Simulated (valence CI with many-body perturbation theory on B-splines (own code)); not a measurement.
Level structure of Cm LXV

Calculated by valence CI with perturbative core correlation (CI+MBPT): four valence electrons over a frozen Dirac-Fock core [Ar] 3d10, a basis of 11 s, 11 p, 9 d, 7 f, 5 g, 2 h, 1 i functions for each j, with the one-electron correlation potential Σ1 (screened to all orders), the two-electron term Σ2, the three-electron term Σ3, Breit, model QED; selected single and double excitations, second order for the rest (own B-spline code, finite nucleus).

No measured spectrum was set against this ion. As an estimate, large intervals hold to a few tenths of a per cent, small ones and those within an open d or f shell to about a per cent.

Levels 46 to 71 of 71, with energies above the lowest level, (4s^2 4p1/2^2) J=0. "Leading %" is the weight of the configuration and term that name the level; weights of strongly mixed levels are sums over their largest components and can fall short. In the jj column 3d3/2^4 stands for four electrons in 3d with j = 3/2.

| No. | Configuration | Term | J | E (Ry) | Leading % | g | Leading jj |
| --- | --- | --- | --- | --- | --- | --- | --- |
| 46 | 4s 4p2 4d | 3D | 3 | 87.318 | 29 | 1.186 | 4s 4p1/2 4p3/2 4d3/2 (97 %) |
| 47 | 4s 4p2 4d | 3P | 1 | 87.389 | 21 | 1.320 | 4s 4p1/2 4p3/2 4d3/2 (98 %) |
| 48 | 4s 4p2 4d | 3D | 2 | 87.507 | 30 | 1.360 | 4s 4p1/2 4p3/2 4d3/2 (94 %) |
| 49 | 4s 4p2 4d | 3D | 1 | 87.633 | 39 | 1.146 | 4s 4p1/2 4p3/2 4d3/2 (98 %) |
| 50 | 4s 4p2 4d | 3G | 3 | 87.661 | 35 | 1.023 | 4s 4p1/2 4p3/2 4d3/2 (98 %) |
| 51 | 4s 4p2 4d | 3D | 1 | 88.995 | 41 | 0.987 | 4s 4p1/2 4p3/2 4d3/2 (96 %) |
| 52 | 4s 4p2 4d | 3F | 2 | 89.242 | 32 | 0.991 | 4s 4p1/2 4p3/2 4d3/2 (90 %) |
| 53 | 4s 4p2 4d | 3P | 0 | 89.315 | 71 |  | 4s 4p1/2 4p3/2 4d3/2 (84 %) |
| 54 | 4s 4p2 4d | 5D | 4 | 90.579 | 47 | 1.384 | 4s 4p1/2 4p3/2 4d5/2 (99 %) |
| 55 | 4s 4p2 4d | 3G | 5 | 91.686 | 62 | 1.264 | 4s 4p1/2 4p3/2 4d5/2 (99 %) |
| 56 | 4s 4p2 4d | 3P | 2 | 91.756 | 36 | 1.373 | 4s 4p1/2 4p3/2 4d5/2 (98 %) |
| 57 | 4s 4p2 4d | 3F | 3 | 92.334 | 41 | 1.274 | 4s 4p1/2 4p3/2 4d5/2 (97 %) |
| 58 | 4s 4p2 4d | 3D | 3 | 92.793 | 62 | 1.300 | 4s 4p1/2 4p3/2 4d5/2 (97 %) |
| 59 | 4s 4p2 4d | 3P | 1 | 92.884 | 36 | 1.159 | 4s 4p1/2 4p3/2 4d5/2 (95 %) |
| 60 | 4s 4p2 4d | 1G | 4 | 93.059 | 40 | 1.158 | 4s 4p1/2 4p3/2 4d5/2 (95 %) |
| 61 | 4s 4p2 4d | 1D | 2 | 93.120 | 32 | 1.093 | 4s 4p1/2 4p3/2 4d5/2 (92 %) |
| 62 | 4s 4p2 4d | 3D | 3 | 93.542 | 41 | 1.236 | 4s 4p1/2 4p3/2 4d5/2 (97 %) |
| 63 | 4s 4p2 4d | 3F | 4 | 93.725 | 55 | 1.170 | 4s 4p1/2 4p3/2 4d5/2 (94 %) |
| 64 | 4s 4p2 4d | 3D | 1 | 93.844 | 39 | 0.917 | 4s 4p1/2 4p3/2 4d5/2 (96 %) |
| 65 | 4s2 4d2 | 3F | 2 | 93.963 | 63 | 0.800 | 4s^2 4d3/2^2 (86 %) |
| 66 | 4s 4p2 4d | 3S | 1 | 94.478 | 29 | 1.339 | 4s 4p1/2 4p3/2 4d5/2 (97 %) |
| 67 | 4s 4p2 4d | 3P | 0 | 94.511 | 51 |  | 4s 4p1/2 4p3/2 4d5/2 (90 %) |
| 68 | 4s 4p2 4d | 3D | 2 | 94.620 | 40 | 1.161 | 4s 4p1/2 4p3/2 4d5/2 (95 %) |
| 69 | 4s 4p2 4d | 1F | 3 | 94.742 | 45 | 1.062 | 4s 4p1/2 4p3/2 4d5/2 (95 %) |
| 70 | 4s2 4d2 | 3P | 0 | 94.921 | 60 |  | 4s^2 4d3/2^2 (86 %) |
| 71 | 4s 4p2 4d | 3P | 2 | 94.941 | 42 | 1.179 | 4s 4p1/2 4p3/2 4d5/2 (95 %) |

The calculation behind this took 3.2 min (wall time) on one thread of Intel Xeon Platinum 8488C (Sapphire Rapids). The host was shared with other jobs, which can slow a run.
